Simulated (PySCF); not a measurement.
Na, doublet.

Input for PySCF:
```python
from pyscf import gto, scf, dft

mol = gto.M(
    atom='''
Na    0.00000000    0.00000000    0.00000000
''',
    basis='cc-pvdz',
    spin=1,
    verbose=4,
)

mf = dft.UKS(mol)
mf.xc = 'blyp'
mf.grids.atom_grid = (99, 590)
mf.grids.prune = None
mf.kernel()
```

What does this run give for the number of basis functions and the HOMO energy?


```json
{
  "number_of_basis_functions": "18",
  "HOMO energy": "-2.92 eV"
}
```

These values belong to the state on which the SCF converged, which isn't shown to be the lowest.
